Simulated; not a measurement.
All-electron atom: Ca12+ in [He] 2s2 2p4. All-electron calculation, Dirac Kohn-Sham, BLYP, spin-unpolarised, spherical densities, point nucleus; open shells are shared between the two j in proportion to 2j + 1. Program: a radial shooting solver on a logarithmic mesh with Libxc functionals.

Normalised radial functions P(r) = r R(r) (large component), r in bohr:

r           2s1/2   2p3/2    3s1/2
0.006078   0.2956  0.0096   0.1385
0.007604   0.3574  0.0147   0.1674
0.009513   0.4285  0.0226   0.2007
0.0119     0.5085  0.0345   0.2380
0.01489    0.5952  0.0523   0.2784
0.01863    0.6845  0.0789   0.3199
0.0233     0.7694  0.1178   0.3590
0.02916    0.8384  0.1739   0.3902
0.03618    0.8752  0.2500   0.4056
0.04527    0.8622  0.3582   0.3963
0.05664    0.7732  0.5027   0.3498
0.07085    0.5844  0.6877   0.2543
0.08864    0.2795  0.9118   0.1026
0.1109    -0.1390  1.1636  -0.1019
0.1387    -0.6385  1.4174  -0.3377
0.1736    -1.1484  1.6318  -0.5589
0.2154    -1.5536  1.7512  -0.6925
0.2695    -1.7775  1.7349  -0.6705
0.3372    -1.7323  1.5514  -0.4280
0.4218    -1.4315  1.2241   0.0262
0.5278    -0.9836  0.8278   0.5821
0.6603    -0.5443  0.4627   1.0450
0.826     -0.2325  0.2045   1.2270
1.033     -0.0728  0.0679   1.0694
1.283     -0.0164  0.0165   0.6906
1.605     -0.0021  0.0024   0.3054
2.007     -0.0001  0.0002   0.0904
2.511     0.0000  0.0000   0.0164

2s1/2: eigenvalue -769.14 eV, 1 radial node at r = 0.104 bohr, <r> = 0.346 bohr, 90 % of the charge inside 0.533 bohr. 2p3/2: eigenvalue -699.11 eV, 0 radial nodes, <r> = 0.305 bohr, 90 % of the charge inside 0.497 bohr. 3s1/2 (empty): eigenvalue -293.45 eV, 2 radial nodes at r = 0.0998, 0.417 bohr, <r> = 0.880 bohr, 90 % of the charge inside 1.27 bohr.

Timing: the run behind this took 0.05 s of wall time on one thread of Arm Neoverse V2. The host was shared with other jobs.
